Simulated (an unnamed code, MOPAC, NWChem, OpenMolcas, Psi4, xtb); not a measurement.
# How methods differ on C2H4AlCl (SMILES C=[CH][AlH][Cl])

The runs start from one conformer, not always the lowest.

C2H4AlCl, singlet, SMILES `C=[CH][AlH][Cl]`. Each level relaxes the structure for itself.

Quantity: the highest harmonic wavenumber at each level's own minimum, in cm⁻¹. The values are calculated.

| level | kind | program | value (cm⁻¹) |
| --- | --- | --- | --- |
| AM1 | semi-empirical | MOPAC | 3189 |
| MNDOD | semi-empirical | MOPAC | 3396 |
| GFN2-xTB | semi-empirical | xtb | 3040 |
| GFN1-xTB | semi-empirical | xtb | 3067 |
| HF/3-21G | Hartree–Fock | OpenMolcas | 3362 |
| HF/6-31G* (spherical functions) | Hartree–Fock | NWChem | 3383 |
| HF/6-31G* (Cartesian functions) | Hartree–Fock | OpenMolcas | 3384 |
| BP86/def2-SVP (density fitting) | GGA | Psi4 | 3111 |
| PBE0-D4/def2-TZVP | global hybrid | unnamed code | 3198 |

Harmonic and unscaled. The values span 3040 to 3396 cm⁻¹.
